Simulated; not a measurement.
Results of a calculation; reference values are marked as such.
These are the eigenvalues of the occupied orbitals of an atom or ion with whole-number occupations (hartree). Level of theory: Dirac Kohn-Sham, PBE, spin-unpolarised, spherical densities, finite nucleus; Fermi nuclear charge, rms radius of each element as measured or else 0.836 A^(1/3) + 0.57 fm (a radial shooting solver on a logarithmic mesh with Libxc functionals).

1s1/2: -4017.999
2s1/2: -817.8467
2p1/2: -791.9704
2p3/2: -672.4010
3s1/2: -271.5794
3p1/2: -259.9838
3p3/2: -231.9261
3d3/2: -213.5584
3d5/2: -207.7205
4s1/2: -125.2974
4p1/2: -120.1398
4p3/2: -111.0182
4d3/2: -103.0113
4d5/2: -101.1181

Which element is it, and in what charge state? The configuration may be excited. Open shells, if any, are shared by 2j + 1.

Answer. Z = 89, actinium, charge +50: Ac50+ in [Ar] 3d10 4s2 4p5 4d4. The list shows which subshells hold electrons but not how many an open one holds; the 1s level, -4018 hartree, gives Z - s = 89.6 by -(Z - s)^2/2, which with screening and relativity narrows Z to a few neighbours, and the depths of the outer levels then fix element, charge and occupations together.

The run behind this took 0.1 s of wall time on one thread (processor not recorded).
